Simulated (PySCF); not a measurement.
Several orderings of computed values.

Species are written as SMILES; each is one conformer at its optimised geometry, gas phase, non-relativistic unless stated; the electronic structure was computed with PySCF and density fitting.

Dipoles, sizes and rotational constants follow the conformer. The torsions of the flexible species, by atom-mapped SMILES:
- `[O:1]=[c:2]1[cH:3][cH:4][s:5][c:6]([OH:7])[cH:8]1`: H–O7–C6–S5 180°
- `[CH2:1]=[C:2]=[CH:3][Si:4]([Cl:5])([Cl:6])[Cl:7]`: C2–C3–Si4–Cl5 -114°
- `[CH3:1][O:2][GeH2:3][PH2:4]`: C1–O2–Ge3–P4 -179°, H–P4–Ge3–O2 -167°, H–P4–Ge3–O2 -74°
- `[CH3:1][N:2]([GeH3:3])[CH2:4][C:5]([F:6])([F:7])[F:8]`: C1–N2–C4–C5 -79°, N2–C4–C5–F6 61°
- `[CH3:1][n+:2]1[cH:3][o:4][cH:5][c:6]1[CH2:7][F:8]`: C5–C6–C7–F8 -125°

**Question.** Rank by HOMO–LUMO gap, highest first (CAM-B3LYP/def2-SVPD at PBE0-D3(BJ)/def2-SVP geometries).
A. `C(=C[Si](Cl)(Cl)Cl)=C` (C3H3Cl3Si)
B. `Cc1[se]cc(Cl)c1F` (C5H4ClFSe)
C. `O=c1ccsc(O)c1` (C5H4O2S)
D. `CSC` (C2H6S)

**Answer.** A (9.57 eV), D (9.00 eV), B (8.13 eV), C (7.74 eV).

**Question.** Give the two extremes of that set in kcal/mol.

**Answer.** `O=c1ccsc(O)c1`: 178 kcal/mol; `C=C=C[Si](Cl)(Cl)Cl`: 221 kcal/mol.

**Question.** Rank by electronic spatial extent ⟨r²⟩ about the centre of nuclear charge, lowest first (CAM-B3LYP/def2-SVPD at PBE0-D3(BJ)/def2-SVP geometries).
A. `C(=C)=C[Si](Cl)(Cl)Cl` (C3H3Cl3Si)
B. `O=C1C=CSC(O)=C1` (C5H4O2S)
C. `Cc1[se]cc(Cl)c1F` (C5H4ClFSe)
D. `CSC` (C2H6S)
E. `C[O][GeH2][PH2]` (CH7GeOP)

**Answer.** D (273 bohr²), E (762 bohr²), B (1044 bohr²), A (1604 bohr²), C (1623 bohr²).

**Question.** Rank by lowest singlet excitation, lowest first (TDDFT CAM-B3LYP/def2-SVPD at PBE0-D3(BJ)/def2-SVP geometries).
A. `C[O][GeH2][PH2]`
B. `Cc1[se]cc(Cl)c1F`
C. `C=C=C[Si](Cl)(Cl)Cl`
D. `c1sc(O)cc(c1)=O`

**Answer.** D (4.15 eV), B (5.09 eV), C (5.41 eV), A (6.57 eV).

**Question.** Rank by HOMO energy, highest first (CAM-B3LYP/def2-SVPD at PBE0-D3(BJ)/def2-SVP geometries).
A. `C(=C[Si](Cl)(Cl)Cl)=C` (C3H3Cl3Si)
B. `Cc1[se]cc(Cl)c1F` (C5H4ClFSe)
C. `C[O][GeH2][PH2]` (CH7GeOP)
D. `CSC` (C2H6S)
E. `O=C1C=CSC(O)=C1` (C5H4O2S)

**Answer.** D (-7.65 eV), B (-8.13 eV), E (-8.23 eV), C (-8.94 eV), A (-9.48 eV).

**Question.** By how much do the two ends of that ranking differ?

**Answer.** By 1.83 eV, between `CSC` (C2H6S) and `C=C=C[Si](Cl)(Cl)Cl`.

**Question.** Rank by static isotropic polarisability, lowest first (CAM-B3LYP/def2-SVPD at PBE0-D3(BJ)/def2-SVP geometries).
A. `CSC` (C2H6S)
B. `C=C=C[Si](Cl)(Cl)Cl` (C3H3Cl3Si)
C. `O=c1ccsc(O)c1` (C5H4O2S)
D. `C[O][GeH2][PH2]` (CH7GeOP)
E. `CC1=C(F)C(Cl)=C[Se]1` (C5H4ClFSe)

**Answer.** A (48.5 au), D (77.3 au), C (85.6 au), E (97.2 au), B (102.3 au).

**Question.** Rank by smallest rotational constant, lowest first (PBE0-D3(BJ)/def2-SVP).
A. `C#[C][Zn][CH3]` (C3H4Zn)
B. `C[N]([GeH3])CC(F)(F)F` (C3H8F3GeN)
C. `CSC` (C2H6S)
D. `C=C=C[Si](Cl)(Cl)Cl` (C3H3Cl3Si)
E. `C[n+]1cocc1CF` ([C5H7FNO]+)

**Answer.** B (0.694 GHz), D (0.813 GHz), E (1.288 GHz), A (2.210 GHz), C (5.699 GHz).

Wall times: PBE0-D3(BJ)/def2-SVP geometry optimisation (5 runs, 8 to 16 atoms), 8.1 s to 2.8 min each; TDDFT CAM-B3LYP/def2-SVPD (5 runs, 9 to 12 atoms), 10 s to 2.6 min each. They ran on one thread of Arm Neoverse V1 (where recorded). Each time covers all that its run computed. Some hosts were shared with other jobs, which can slow a run.
